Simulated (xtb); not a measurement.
F₆Ga₂, singlet, geometry from GFN2-xTB (such geometries of metal compounds can be far from the true shape); xtb with GFN2-xTB with GBSA(thf).

The xtb input:
```
$ xtb mol.xyz --gfn 2 --gbsa thf --json

# file mol.xyz
8

Ga     1.49344087    -0.01219312     0.00487667
Ga    -1.49344087     0.01219312    -0.00487667
F      0.00997629     1.22366173     0.00435718
F      2.24652535    -0.02381665     1.54492966
F      2.25665567    -0.01294933    -1.53022501
F     -0.00997629    -1.22366173    -0.00435718
F     -2.25665567     0.01294933     1.53022501
F     -2.24652535     0.02381665    -1.54492966
```

Predict the main parts of the log of this xtb run.


```
   ID    Z sym.   atoms
    1   31 Ga     1, 2
    2    9 F      3-8

           -------------------------------------------------
          |                Calculation Setup                |
           -------------------------------------------------

molecular fragmentation (1/2 indicates fragments):
11111112
# atoms in fragment 1/2:     7     1
 fragment masses (1/2) :      234.44       19.00
CMA distance (Bohr)    :   5.570
constraining FC (au)   :  0.0500

           -------------------------------------------------
          |                 G F N 2 - x T B                 |
           -------------------------------------------------

      * Solvation model:               GBSA
        Solvent                        thf
        Parameter file                 internal GFN2-xTB/GBSA
        Dielectric constant                7.6000E+00
        Reference state                gsolv [1 M gas/solution]
        Free energy shift                  3.3994E-03 Eh       2.1331E+00 kcal/mol
        Temperature                        2.9815E+02 K
        Density                            8.8300E-01 kg/L
        Solvent mass                       7.2106E+01 g/mol
        Interaction kernel             Still
        Born radius scaling (c1)           1.5128E+00
        Born radii integrator          GBOBC
        Born offset                        6.0704E-04 a0       1.1471E-03 AA
        H-bond correction              true
        Ion screening                  false
        Surface tension                    1.0000E-05 Eh       1.5569E+01 dyn/cm
        Grid points                               230 per atom

          ...................................................
          :                      SETUP                      :
          :.................................................:
          :  # basis functions                  44          :
          :  # atomic orbitals                  42          :
          :  # shells                           18          :
          :  # electrons                        48          :
          :  max. iterations                   250          :
          :  Hamiltonian                  GFN2-xTB          :
          :  restarted?                      false          :
          :  GBSA solvation                   true          :
          :  PC potential                    false          :
          :  electronic temp.          300.0000000     K    :
[...]
         :: total energy             -31.134209190503 Eh    ::
[...]
     2  31 Ga       3.227     0.417   208.265    32.363
     3   9 F        1.349    -0.142    10.641     3.855
     4   9 F        0.694    -0.138    10.623     3.848
     5   9 F        0.694    -0.138    10.623     3.848
     6   9 F        1.349    -0.142    10.641     3.855
     7   9 F        0.694    -0.138    10.623     3.848
     8   9 F        0.694    -0.138    10.623     3.848

 Mol. C6AA /au·bohr⁶  :       2180.783331
 Mol. C8AA /au·bohr⁸  :     142525.779326
 Mol. α(0) /au        :         87.828982

Wiberg/Mayer (AO) data.
largest (>0.10) Wiberg bond orders for each atom

 ---------------------------------------------------------------------------
     #   Z sym  total        # sym  WBO       # sym  WBO       # sym  WBO
 ---------------------------------------------------------------------------
     1  31 Ga   3.581 --     4 F    1.200     5 F    1.200     6 F    0.587
                             3 F    0.587
     2  31 Ga   3.581 --     8 F    1.200     7 F    1.200     3 F    0.587
                             6 F    0.587
     3   9 F    1.462 --     2 Ga   0.587     1 Ga   0.587
     4   9 F    1.418 --     1 Ga   1.200     5 F    0.108
     5   9 F    1.418 --     1 Ga   1.200     4 F    0.108
     6   9 F    1.462 --     1 Ga   0.587     2 Ga   0.587
     7   9 F    1.418 --     2 Ga   1.200     8 F    0.108
     8   9 F    1.418 --     2 Ga   1.200     7 F    0.108
 ---------------------------------------------------------------------------

Topologies differ in total number of bonds
Writing topology from bond orders to xtbtopo.mol

molecular dipole:
                 x           y           z       tot (Debye)
 q only:       -0.000       0.000       0.000
   full:       -0.000       0.000       0.000       0.000
molecular quadrupole (traceless):
                xx          xy          yy          xz          yz          zz
 q only:       -0.241       0.022       2.468       0.007       0.017      -2.227
  q+dip:       -6.886       0.115       7.174      -0.021       0.027      -0.288
   full:       -2.829       0.098       9.139       0.012       0.055      -6.311

           -------------------------------------------------
          | TOTAL ENERGY              -31.134209190503 Eh   |
          | GRADIENT NORM               0.000847919038 Eh/α |
          | HOMO-LUMO GAP               5.219315886178 eV   |
           -------------------------------------------------

normal termination of xtb
```
